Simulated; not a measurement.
Results of a calculation; reference values are marked as such.
B III, configuration [He] 2s1. Code: a radial shooting solver on a logarithmic mesh with Libxc functionals. Model: scalar-relativistic Kohn-Sham, PBE, spin-polarised, spherical densities, finite nucleus; open shells are filled with parallel spins first; Fermi nuclear charge, rms radius 2.406 fm.

Local quantities along the radius. ELF = 1/(1 + alpha^2) is the electron localisation function; alpha = (tau - tau_W)/tau_unif compares the Pauli kinetic energy density with that of the uniform gas (summed over spins). tau is taken from the large components.

| r (bohr) | ELF | alpha |
|---|---|---|
| 0.01006 | 1.000 | 7.387e-07 |
| 0.01229 | 1.000 | 1.118e-06 |
| 0.01501 | 1.000 | 1.706e-06 |
| 0.01833 | 1.000 | 2.626e-06 |
| 0.02239 | 1.000 | 4.083e-06 |
| 0.02735 | 1.000 | 6.424e-06 |
| 0.0334 | 1.000 | 0.00001025 |
| 0.0408 | 1.000 | 0.00001662 |
| 0.04983 | 1.000 | 0.00002749 |
| 0.06086 | 1.000 | 0.00004658 |
| 0.07434 | 1.000 | 0.00008125 |
| 0.0908 | 1.000 | 0.0001468 |
| 0.1109 | 1.000 | 0.0002769 |
| 0.1355 | 1.000 | 0.0005500 |
| 0.1654 | 1.000 | 0.001164 |
| 0.2021 | 1.000 | 0.002660 |
| 0.2468 | 1.000 | 0.006681 |
| 0.3015 | 1.000 | 0.01882 |
| 0.3682 | 0.996 | 0.06079 |
| 0.4497 | 0.951 | 0.2279 |
| 0.5493 | 0.530 | 0.9410 |
| 0.6709 | 0.091 | 3.158 |
| 0.8195 | 0.063 | 3.864 |
| 1.001 | 0.410 | 1.199 |
| 1.222 | 0.955 | 0.2166 |
| 1.493 | 0.999 | 0.03648 |
| 1.824 | 1.000 | 0.006025 |
| 2.228 | 1.000 | 0.0009195 |
| 2.721 | 1.000 | 0.0001190 |
| 3.323 | 1.000 | 0.00001211 |
| 4.059 | 1.000 | 9.144e-07 |
| 4.957 | 1.000 | 4.747e-08 |

On this mesh the ELF has minima near r = 0.74 bohr, which separate the shells.

Run time: the run behind this needed 0.05 s of wall time on one thread (processor not recorded).
